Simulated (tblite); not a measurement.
Computed values, GFN2-xTB/tblite, gas phase, harmonic and unscaled. Against measured fundamentals such values can be off by several per cent, at times by over 20. Modes of hydrogen on phosphorus and silicon can be 10 to 20 % off. One conformer each. Open shells enter through the occupations alone, without spin polarisation, and single modes of such species can be off by tens of per cent. Thermal functions are those of the rigid rotor and harmonic oscillator, without mixing of conformers.

Problem. Order these by their zero-point energy, highest first (kcal/mol).
A. `COC1(C)[CH][CH+]1` [radical]
B. `c1ccc2[pH]ccc2c1`
C. `C[P@](=O)(C1CC1)C(F)(F)F`
D. `[C@H]1(C)[Si@H](CF)C[SiH2]1`
E. `O=[S@@]1C=CC2C[C]1C2` [radical]
F. `N#CCC([SiH3])[SiH3]`

Solution. D (84.5), C (78.6), B (74.4), E (70.8), A (69.5), F (63.3).

```json
{"SMILES": "C[C@@H]1[SiH2]C[Si@H]1CF", "atoms": "18", "mass (u)": "134.04", "symmetry number": "1", "modes under 300 cm⁻¹": "8", "ZPE (kcal/mol)": "84.5", "S translation (cal/(mol K))": "40.6", "S rotation": "29.2", "S vibration": "31.2", "S spin": "0.0", "S": "101.0", "Cp": "40.0"}
{"SMILES": "C[P@](=O)(C1CC1)C(F)(F)F", "atoms": "18", "mass (u)": "172.03", "symmetry number": "1", "modes under 300 cm⁻¹": "10", "ZPE (kcal/mol)": "78.6", "S translation (cal/(mol K))": "41.4", "S rotation": "29.9", "S vibration": "37.2", "S spin": "0.0", "S": "108.5", "Cp": "42.9"}
{"SMILES": "c1ccc2[pH]ccc2c1", "atoms": "16", "mass (u)": "134.03", "symmetry number": "1", "modes under 300 cm⁻¹": "2", "ZPE (kcal/mol)": "74.4", "S translation (cal/(mol K))": "40.6", "S rotation": "28.9", "S vibration": "14.2", "S spin": "0.0", "S": "83.7", "Cp": "31.6"}
{"SMILES": "O=[S@@]1C=CC2C[C]1C2", "atoms": "15", "mass (u)": "127.02", "symmetry number": "1", "modes under 300 cm⁻¹": "2", "ZPE (kcal/mol)": "70.8", "S translation (cal/(mol K))": "40.5", "S rotation": "27.9", "S vibration": "13.6", "S spin": "1.4", "S": "83.4", "Cp": "29.4"}
{"SMILES": "COC1(C)[CH][CH+]1", "atoms": "14", "mass (u)": "84.06", "symmetry number": "1", "modes under 300 cm⁻¹": "5", "ZPE (kcal/mol)": "69.5", "S translation (cal/(mol K))": "39.2", "S rotation": "26.3", "S vibration": "16.8", "S spin": "1.4", "S": "83.8", "Cp": "29.0"}
{"SMILES": "N#CCC([SiH3])[SiH3]", "atoms": "15", "mass (u)": "115.03", "symmetry number": "1", "modes under 300 cm⁻¹": "7", "ZPE (kcal/mol)": "63.3", "S translation (cal/(mol K))": "40.2", "S rotation": "28.6", "S vibration": "25.9", "S spin": "0.0", "S": "94.6", "Cp": "36.3"}
```

Entropies and Cp are for 298.15 K and 1 bar.

Run times: 5 of the runs behind this (GFN2-xTB harmonic vibrations; inputs of 14 to 18 atoms) took 0.4 to 1.5 s of wall time each (median 0.77 s), on one thread of various Arm Neoverse and Intel Xeon processors. The hosts were shared with other jobs.
